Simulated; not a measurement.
Valence configurations of neutral protactinium (all share [Rn]). All-electron calculation, Dirac Kohn-Sham, PBE, spin-unpolarised, spherical densities, finite nucleus; open shells are shared between the two j in proportion to 2j + 1; Fermi nuclear charge, rms radius 5.6995 fm. Program: a radial shooting solver on a logarithmic mesh with Libxc functionals. Energies are relative to 5f2 6d1 7s2; eigenvalues in eV.

valence,E (eV),e(5f5/2),e(5f7/2),e(6d3/2),e(6d5/2),e(7p1/2)
5f2 6d1 7s2,0.000,-2.657,-1.960,-2.661,-2.199,-
5f1 6d1 7s2 7p1,3.099,-7.901,-7.103,-5.204,-4.560,-2.637
5f1 6d1 7p3,10.655,-10.239,-9.431,-6.993,-6.280,-3.681
5f2 7s2 7p1,1.533,-4.903,-4.187,-,-,-2.476
5f2 6d0.5 7s2 7p0.5,0.669,-3.767,-3.060,-3.466,-2.963,-2.046
5f2 6d1 7p2,6.207,-5.080,-4.368,-4.568,-4.026,-2.793
5f1 6d2 7s2,0.845,-5.450,-4.666,-3.463,-2.900,-

NIST lists [Rn] 5f2 6d1 7s2 as the ground configuration; this level of theory agrees among the configurations tried. The energies are those of spherical spin-averaged densities, not of single terms. No valid solution was reached for [Rn] 5f3 7s2; [Rn] 5f4 6d1; [Rn] 5f3 6d1 7s1.

Timing: 10 timed runs behind this (3 unconverged or failed) lasted 0.19 to 2.1 s of wall time each (median 0.2 s), on one thread (processor not recorded).
